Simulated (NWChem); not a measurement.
System: C3H12AsIn; SMILES of its parts [AsH3].[In]([CH3])([CH3])[CH3]

Parts of the log:

```
             Northwest Computational Chemistry Package (NWChem) 7.3.0
             --------------------------------------------------------

 C1  symmetry detected

                             Geometry "geometry" -> ""
                             -------------------------

 Output coordinates in angstroms (scale by  1.889725989 to convert to a.u.)

  No.       Tag          Charge          X              Y              Z
 ---- ---------------- ---------- -------------- -------------- --------------
    1 In                  49.0000    -0.00036367    -0.95096730     0.00008980
    2 C                    6.0000     1.08392765    -1.12238576     1.88894930
    3 H                    1.0000     2.08020591    -0.65852789     1.82942464
    4 H                    1.0000     1.22691905    -2.18797265     2.13139105
    5 H                    1.0000     0.52801208    -0.66386742     2.72079339
    6 C                    6.0000     1.09582367    -1.12512456    -1.88156030
    7 H                    1.0000     0.54085442    -0.67680226    -2.71947571
    8 H                    1.0000     1.24951953    -2.19095864    -2.11609908
    9 H                    1.0000     2.08771363    -0.65236943    -1.81934454
   10 C                    6.0000    -2.17801721    -1.12400152    -0.00660971
   11 H                    1.0000    -2.45878002    -2.18973996    -0.00931713
   12 H                    1.0000    -2.61996883    -0.66150406    -0.90212414
   13 H                    1.0000    -2.62554251    -0.66451078     0.88768202
   14 As                  33.0000    -0.00011496     2.08311589    -0.00036921
   15 H                    1.0000     1.29393091     2.87514858    -0.00701942
   16 H                    1.0000    -0.63973257     2.87675759     1.12343067
   17 H                    1.0000    -0.65192282     2.87799122    -1.11623377

 Effective nuclear repulsion energy (a.u.)     822.3281818429

                                 NWChem DFT Module
                                 -----------------

 Summary of "ao basis" -> "ao basis" (spherical)
 ------------------------------------------------------------------------------
       Tag                 Description            Shells   Functions and Types
 ---------------- ------------------------------  ------  ---------------------
 In                          3-21g                  13       31   6s5p2d
 C                           3-21g                   5        9   3s2p
 H                           3-21g                   2        2   2s
 As                          3-21g                  10       22   5s4p1d

            General Information
            -------------------
          SCF calculation type: DFT
          Wavefunction type:  closed shell.
          No. of atoms     :    17
          No. of electrons :   112
           Alpha electrons :    56
            Beta electrons :    56
          Charge           :     0
          Spin multiplicity:     1
          Use of symmetry is: off; symmetry adaption is: off
          Maximum number of iterations: 150
          AO basis - number of functions:   104
                     number of shells:    62
          Convergence on energy requested:  1.00D-06
          Convergence on density requested:  1.00D-05
          Convergence on gradient requested:  5.00D-04

              XC Information
              --------------
                         PBE0 Method XC Functional
                     Hartree-Fock (Exact) Exchange  0.250
          PerdewBurkeErnzerhof Exchange Functional  0.750
            Perdew 1991 LDA Correlation Functional  1.000 local
           PerdewBurkeErnz. Correlation Functional  1.000 non-local

             Grid Information
             ----------------
          Grid used for XC integration:  medium
          Radial quadrature: Mura-Knowles
          Angular quadrature: Lebedev.
          Tag              B.-S. Rad. Rad. Pts. Rad. Cut. Ang. Pts.
          ---              ---------- --------- --------- ---------
          In                  1.55      123          10.0       590
          C                   0.70       49          12.0       434
          H                   0.35       45          12.0       434
          As                  1.15      112          11.0       590
          Grid pruning is: on
          Number of quadrature shells:   922
          Spatial weights used:  Erf1

      Superposition of Atomic Density Guess
      -------------------------------------

 Sum of atomic energies:       -8056.45140018

      Non-variational initial energy
      ------------------------------

 Total energy =   -8058.654667
 1-e energy   =  -12797.102153
 2-e energy   =    3916.119304
 HOMO         =      -0.289516
 LUMO         =       0.030391

     ---------------------------------------------
      Total Density - Mulliken Population Analysis
     ---------------------------------------------

    Atom       Charge   Shell Charges
 -----------   ------   -------------------------------------------------------
    1 In  49    47.77   2.00  2.00  6.00  2.00  6.00  2.00  5.93  0.67  0.68  0.30  0.23  9.99  9.98
    2 C    6     7.26   1.99  0.40  1.63  1.21  2.03
    3 H    1     0.73   0.41  0.32
    4 H    1     0.74   0.41  0.33
    5 H    1     0.73   0.41  0.32
    6 C    6     7.26   1.99  0.40  1.63  1.21  2.03
    7 H    1     0.73   0.41  0.32
    8 H    1     0.74   0.41  0.33
    9 H    1     0.73   0.41  0.32
   10 C    6     7.26   1.99  0.40  1.63  1.21  2.03
   11 H    1     0.74   0.41  0.33
   12 H    1     0.73   0.41  0.32
   13 H    1     0.73   0.41  0.32
   14 As  33    32.95   2.00  2.00  5.99  2.00  5.95  0.73  1.60  1.03  1.67  9.99
   15 H    1     0.96   0.37  0.59
   16 H    1     0.96   0.37  0.59
   17 H    1     0.96   0.37  0.59

   convergence    iter        energy       DeltaE   RMS-Dens  Diis-err
 ---------------- ----- ----------------- --------- --------- ---------
 d= 0,ls=0.0,diis     1  -8062.3179198258 -8.88D+03  8.38D-03  5.08D-01
 d= 0,ls=0.0,diis     2  -8062.3555597432 -3.76D-02  3.82D-03  1.51D-01
 d= 0,ls=0.0,diis     3  -8062.3724061531 -1.68D-02  1.18D-03  3.42D-02
 d= 0,ls=0.0,diis     4  -8062.3768802003 -4.47D-03  1.71D-04  1.39D-04
 d= 0,ls=0.0,diis     5  -8062.3769077667 -2.76D-05  3.67D-05  7.76D-06
  Resetting Diis
 d= 0,ls=0.0,diis     6  -8062.3769092656 -1.50D-06  8.74D-06  3.38D-07
 d= 0,ls=0.0,diis     7  -8062.3769093385 -7.29D-08  2.86D-06  1.47D-08

         Total DFT energy =    -8062.376909338486
      One electron energy =   -12803.936711727702
           Coulomb energy =     4178.531018817050
    Exchange-Corr. energy =     -259.299398270722
 Nuclear repulsion energy =      822.328181842887

 Numeric. integr. density =      112.000007735085

                       DFT Final Molecular Orbital Analysis
                       ------------------------------------

 Vector   54  Occ=2.000000D+00  E=-2.920503D-01
              MO Center= -1.4D-05,  6.0D-01, -3.8D-04, r^2= 5.4D+00
   Bfn.  Coefficient  Atom+Function         Bfn.  Coefficient  Atom+Function
  ----- ------------  ---------------      ----- ------------  ---------------
    92     -0.366604  14 As py               90      0.361494  14 As s
    88     -0.321076  14 As py               14     -0.216221   1 In s
    84      0.197081  14 As py               86      0.182216  14 As s
    18     -0.177410   1 In s                10      0.163822   1 In s
    82     -0.132864  14 As s                68     -0.123494  10 C  px

 Vector   55  Occ=2.000000D+00  E=-2.327790D-01
              MO Center= -7.6D-01, -1.1D+00, -2.5D-02, r^2= 4.2D+00
   Bfn.  Coefficient  Atom+Function         Bfn.  Coefficient  Atom+Function
  ----- ------------  ---------------      ----- ------------  ---------------
    68      0.376079  10 C  px               64      0.321782  10 C  px
    15     -0.267712   1 In px               11      0.230691   1 In px
    67      0.204402  10 C  s                55     -0.155696   6 C  pz
    40      0.147904   2 C  pz               29      0.129725   1 In d  0
    51     -0.124571   6 C  pz               36      0.117809   2 C  pz

 Vector   56  Occ=2.000000D+00  E=-2.327157D-01
              MO Center=  7.6D-01, -1.1D+00,  2.6D-02, r^2= 4.2D+00
   Bfn.  Coefficient  Atom+Function         Bfn.  Coefficient  Atom+Function
  ----- ------------  ---------------      ----- ------------  ---------------
    40     -0.290980   2 C  pz               55     -0.285279   6 C  pz
    17      0.267649   1 In pz               36     -0.253836   2 C  pz
    51     -0.249301   6 C  pz               13     -0.230641   1 In pz
    37      0.178665   2 C  s                52     -0.175546   6 C  s
    38     -0.153105   2 C  px               53      0.151699   6 C  px

 Vector   57  Occ=0.000000D+00  E= 1.235415D-02
              MO Center= -7.2D-02,  2.0D+00, -1.9D-03, r^2= 4.2D+00
   Bfn.  Coefficient  Atom+Function         Bfn.  Coefficient  Atom+Function
  ----- ------------  ---------------      ----- ------------  ---------------
    93      1.023575  14 As pz              104      0.838220  17 H  s
   102     -0.822637  16 H  s                89      0.298915  14 As pz
    37     -0.239151   2 C  s                52      0.232291   6 C  s
    21      0.222474   1 In pz               85     -0.176498  14 As pz
   103      0.144474  17 H  s               101     -0.141759  16 H  s

 Vector   58  Occ=0.000000D+00  E= 1.238899D-02
              MO Center=  7.2D-02,  2.0D+00,  1.4D-03, r^2= 4.2D+00
   Bfn.  Coefficient  Atom+Function         Bfn.  Coefficient  Atom+Function
  ----- ------------  ---------------      ----- ------------  ---------------
    91      1.024055  14 As px              100     -0.958830  15 H  s
   102      0.493613  16 H  s               104      0.466431  17 H  s
    87      0.298993  14 As px               67      0.271953  10 C  s
    19      0.221629   1 In px               83     -0.176550  14 As px
    99     -0.165217  15 H  s                52     -0.141856   6 C  s

 Vector   59  Occ=0.000000D+00  E= 2.291911D-02
              MO Center= -4.5D-04, -6.8D-01,  4.3D-05, r^2= 7.3D+00
   Bfn.  Coefficient  Atom+Function         Bfn.  Coefficient  Atom+Function
  ----- ------------  ---------------      ----- ------------  ---------------
    20      0.928096   1 In py               90     -0.856734  14 As s
    16      0.374603   1 In py              100      0.326152  15 H  s
   102      0.323787  16 H  s               104      0.323642  17 H  s
    12     -0.267242   1 In py               86     -0.245861  14 As s
    82      0.160116  14 As s                44      0.122407   4 H  s

     ---------------------------------------------
      Total Density - Mulliken Population Analysis
     ---------------------------------------------

    Atom       Charge   Shell Charges
 -----------   ------   -------------------------------------------------------
    1 In  49    47.95   2.00  2.00  6.00  2.00  5.99  2.00  5.94  0.72  0.92  0.22  0.22  9.99  9.95
    2 C    6     6.98   1.99  0.35  1.60  1.19  1.85
    3 H    1     0.79   0.46  0.34
    4 H    1     0.79   0.46  0.33
    5 H    1     0.79   0.46  0.34
    6 C    6     6.98   1.99  0.35  1.60  1.19  1.85
    7 H    1     0.79   0.46  0.34
    8 H    1     0.79   0.46  0.33
    9 H    1     0.79   0.46  0.34
   10 C    6     6.98   1.99  0.35  1.60  1.19  1.85
   11 H    1     0.79   0.46  0.33
   12 H    1     0.79   0.46  0.34
   13 H    1     0.79   0.46  0.34
   14 As  33    32.98   2.00  2.00  5.99  2.00  5.94  0.82  1.81  1.03  1.40  9.99
   15 H    1     1.00   0.42  0.58
   16 H    1     1.00   0.42  0.58
   17 H    1     1.00   0.42  0.58

     -------------------------------------------
      Total Density - Lowdin Population Analysis
     -------------------------------------------

    Atom       Charge   Shell Charges
 -----------   ------   -------------------------------------------------------
    1 In  49    48.43   2.00  2.00  6.00  1.99  5.98  1.97  5.76  0.63  1.20  0.38  0.60  9.99  9.93
    2 C    6     6.59   1.98  0.42  1.52  0.65  2.02
    3 H    1     0.89   0.45  0.44
    4 H    1     0.89   0.45  0.44
    5 H    1     0.89   0.45  0.44
    6 C    6     6.59   1.98  0.42  1.52  0.65  2.02
    7 H    1     0.89   0.45  0.44
    8 H    1     0.89   0.45  0.44
    9 H    1     0.89   0.45  0.44
   10 C    6     6.59   1.98  0.42  1.52  0.65  2.02
   11 H    1     0.89   0.45  0.44
   12 H    1     0.89   0.45  0.44
   13 H    1     0.89   0.45  0.44
   14 As  33    32.74   2.00  1.99  5.99  1.99  5.80  0.82  1.76  0.70  1.71  9.99
   15 H    1     1.01   0.43  0.59
   16 H    1     1.01   0.43  0.59
   17 H    1     1.01   0.43  0.59

     Multipole analysis of the density
     ---------------------------------

     L   x y z        total         alpha         beta         nuclear
     -   - - -        -----         -----         ----         -------
     0   0 0 0     -0.000000    -56.000000    -56.000000    112.000000

     1   1 0 0     -0.000229     -0.000114     -0.000114      0.000000
     1   0 1 0      1.121395      0.560698      0.560698     -0.000000
     1   0 0 1     -0.000155     -0.000077     -0.000077      0.000000

     2   2 0 0    -51.834085   -164.032445   -164.032445    276.230806
     2   1 1 0     -0.000718      0.007646      0.007646     -0.016010
     2   1 0 1     -0.000485     -0.000010     -0.000010     -0.000464
     2   0 2 0    -44.288192   -472.260324   -472.260324    900.232456
     2   0 1 1     -0.003708     -0.023140     -0.023140      0.042571
     2   0 0 2    -51.834582   -163.825462   -163.825462    275.816342
```

Level: PBE0/3-21G, non-relativistic. Geometry: optimised at PBE0/def2-SVP (def2 core potentials past Kr). No frequency run checked for a minimum.

### Question
Write an input that gives this output.

### Answer
Several could match; the one computed here: the input that was run:
```
start job
memory heap 200 mb stack 900 mb global 1100 mb
geometry units angstroms noautoz
  In    -0.028224     0.892100    -0.065531
  C      1.942551     1.047943     0.864319
  H      1.979321     0.521243     1.829986
  H      2.172443     2.108846     1.054935
  H      2.733584     0.648411     0.211719
  C     -1.812083     0.944934     1.194477
  H     -2.684352     0.509017     0.684370
  H     -2.056370     1.992132     1.436000
  H     -1.654232     0.413022     2.144933
  C     -0.226014     1.200655    -2.219094
  H     -0.276740     2.281369    -2.429136
  H     -1.145619     0.741928    -2.612880
  H      0.636561     0.795117    -2.769250
  As     0.039350    -2.134900    -0.261403
  H      0.161744    -3.006145     0.974666
  H      1.121499    -2.855408    -1.043532
  H     -1.110327    -2.918245    -0.866752
end
basis spherical
  * library 3-21g
end
dft
  xc pbe0
  iterations 150
  mulliken
end
task dft energy
```
